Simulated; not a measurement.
`[Cu][c]1ccccc1` and `FC(F)(F)Cc1ccccc1` differ in one atom or group.

PBE0-D4/def2-TZVP geometries, multiplicity 1. Each molecule was computed in one conformer, which needn't be the lowest.

Scalar relativity is left out up to krypton.

```
                             property  `[Cu][c]1ccccc1`
    HOMO energy (PBE/def2-TZVPP) / eV             -5.29
HOMO–LUMO gap (B3LYP/def2-TZVPP) / eV              3.96
    LUMO energy (PBE/def2-TZVPP) / eV             -2.87
 HOMO–LUMO gap (PBE0/def2-TZVPP) / eV              4.41
  LUMO energy (B3LYP/def2-TZVPP) / eV             -2.33
HOMO energy (ωB97M-V/def2-TZVPP) / eV             -8.69
```

Q: What does the change do to each property? (An estimate is asked.)

A: The calculation gave: 
```json
{"property": "HOMO energy (PBE/def2-TZVPP) / eV", "`FC(F)(F)Cc1ccccc1`": "-6.43", "shift": "-1.14"}
{"property": "HOMO–LUMO gap (B3LYP/def2-TZVPP) / eV", "`FC(F)(F)Cc1ccccc1`": "6.50", "shift": "2.54"}
{"property": "LUMO energy (PBE/def2-TZVPP) / eV", "`FC(F)(F)Cc1ccccc1`": "-1.42", "shift": "1.45"}
{"property": "HOMO–LUMO gap (PBE0/def2-TZVPP) / eV", "`FC(F)(F)Cc1ccccc1`": "6.91", "shift": "2.50"}
{"property": "LUMO energy (B3LYP/def2-TZVPP) / eV", "`FC(F)(F)Cc1ccccc1`": "-0.72", "shift": "1.61"}
{"property": "HOMO energy (ωB97M-V/def2-TZVPP) / eV", "`FC(F)(F)Cc1ccccc1`": "-9.52", "shift": "-0.83"}
```

With PBE0 the HOMO falls by 1.03 eV and the LUMO rises by 1.46 eV, so the gap widens by about 2.49 eV. PBE moves the HOMO by -1.14 eV and ωB97M-V by -0.83 eV.

B3LYP here is the variant with VWN-RPA as its local correlation; programs differ in this.

Positive LUMOs are unbound, so they and the gaps depend on the basis.

Wall-clock times of runs on species here (12 to 18 atoms): PBE0-D4/def2-TZVPP single point (2 runs), 7 to 11 s each on one NVIDIA H100 GPU, with 2 to 4 threads; PBE0-D4/def2-TZVP vibrational analysis, 3.6 min on one NVIDIA H100 GPU, with 2 threads. The processor was AMD EPYC 7R13. The hosts and some GPUs were shared with other jobs. The program was a development build.
